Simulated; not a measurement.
Basis-set extrapolation for `C[O][Mg][CH3]` (PBE0-D4/def2-TZVP geometry, frozen core, the Gaussian-basis code of the program). Multiplicity 1, RHF reference. For Mg the program correlates outer-core shells too, which these sets cover unevenly, so the extrapolated numbers aren't a true limit.

```json
{"": "HF", "def2-TZVPP": "-353.782085", "def2-QZVPP": "-353.799272"}
{"": "MP2 correlation", "def2-TZVPP": "-0.802129", "def2-QZVPP": "-0.886243"}
{"": "CCSD(T) correlation", "def2-TZVPP": "-0.862551", "def2-QZVPP": "not run"}
```

Energies in hartree. Use E(X) = E(∞) + A·exp(−7.88·√X) for Hartree–Fock and E(X) = E(∞) + B·X^(−2.97) for correlation, with X = 3 and 4, and add CCSD(T) minus MP2 of the smaller set to the MP2 limit.

Task: What is the CCSD(T) energy at the basis-set limit?

Result: HF limit: -353.799272 + (-0.017187) × 0.13774 = -353.80164. MP2 limit: -0.886243 + (-0.084114) × 0.74074 = -0.94855. Higher-order term: -0.862551 − (-0.802129) = -0.06042. Total: -354.81061 hartree, 435.8 kJ/mol below CCSD(T)/def2-TZVPP.

Wall times of runs on this molecule (10 atoms): PBE0-D4/def2-TZVPP single point, 3.2 s; MP2/def2-QZVPP single point, 23 s; PBE0-D4/def2-TZVP relaxation, 24 s; CCSD(T)/def2-TZVPP single point, 2.7 min. They ran on 2 threads (processor not recorded). The program was a development build.
